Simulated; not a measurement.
`FBOCF` + `CCO` → `CCOBF` + `OCF`  (ligand exchange at a B–O bond)

Calculated with an electronic-structure code (gas phase, PBE0-D4/def2-TZVP geometries, no zero-point term in ΔE). CCSD(T)/CBS adds triple-zeta CCSD(T) − MP2 to the extrapolated MP2 energy (def2 sets, frozen cores). DFT in def2-TZVPP. One conformer a species, not always the lowest.

`FBOCF`:

Cartesian coordinates in Å:
```
F 1.187 -1.282 -1.851
B 0.305 -0.622 -1.128
O 0.644 -0.332 0.148
C -0.206 0.414 0.950
F 0.139 1.732 0.866
H -0.753 -0.321 -1.598
H -1.248 0.320 0.629
H -0.068 0.091 1.984
```

`CCO`:

Cartesian coordinates in Å:
```
C -0.261 -0.861 0.156
C 0.531 0.400 -0.110
O -0.257 1.440 -0.652
H 0.389 -1.657 0.527
H -0.749 -1.208 -0.757
H -1.035 -0.688 0.911
H 1.311 0.208 -0.851
H 1.036 0.732 0.809
H -0.965 1.634 -0.033
```

`CCOBF`:

Z-matrix (Å, degrees):
```
C
C 1 1.508
H 1 1.092 2 110.9
H 1 1.093 2 110.1 3 -119.8
H 1 1.091 2 110.6 3 120.3
O 2 1.421 1 110.3 3 -63.4
H 2 1.093 1 110.7 3 178.4
H 2 1.095 1 110.9 3 58.6
B 6 1.338 2 121.8 1 112.9
F 9 1.326 6 117.7 2 -178.9
H 9 1.199 6 123.1 2 1.1
```

`OCF`:

Z-matrix (Å, degrees):
```
C
F 1 1.381
O 1 1.370 2 111.1
H 1 1.091 2 107.8 3 -117.4
H 1 1.096 2 106.3 3 123.2
H 3 0.962 1 109.3 2 70.7
```

```csv
level,ΔE (kcal/mol),difference from CCSD(T)/CBS
BHLYP-D4,-4.0,-0.1
ωB97M-V,-4.0,-0.1
B2PLYP,-4.1,-0.2
PBE,-4.3,-0.4
BLYP,-4.3,-0.4
r2SCAN,-4.1,-0.2
BHLYP,-3.8,0.1
CAM-B3LYP,-4.1,-0.2
CCSD/def2-TZVPP,-3.8,0.1
MP2/def2-QZVPP,-4.0,-0.1
CCSD(T)/CBS,-3.9,0
```

Largest T1 diagnostic among the species: 0.013.

Leaving LDA and LC-ωPBE aside and taking each functional with its dispersion term where it has one, the values, not all of them listed here, spread over 0.5 kcal/mol, from BLYP-D4 to PBE-QIDH.

CCSD(T)/CBS has its own doubt, a few kJ/mol and more with outer-core shells, so smaller differences from it don't rank the levels.

Wall-clock times of runs on species here (6 to 11 atoms): BLYP-D4/def2-TZVPP single point (4 runs), 0.75 to 3.4 s each; BHLYP-D4/def2-TZVPP single point (4 runs), 0.95 to 4.6 s each; B97M-V/def2-TZVPP single point (4 runs), 2.7 to 17 s each; wB97M-V/def2-TZVPP single point (4 runs), 3.1 to 18 s each; MP2/def2-QZVPP single point (4 runs), 4.3 to 30 s each; PBE0-D4/def2-TZVP vibrational analysis (4 runs), 24 s to 2.9 min each. They ran on 2 to 4 threads of Arm Neoverse N1 (where recorded). Some hosts were shared with other jobs. The program was a development build.
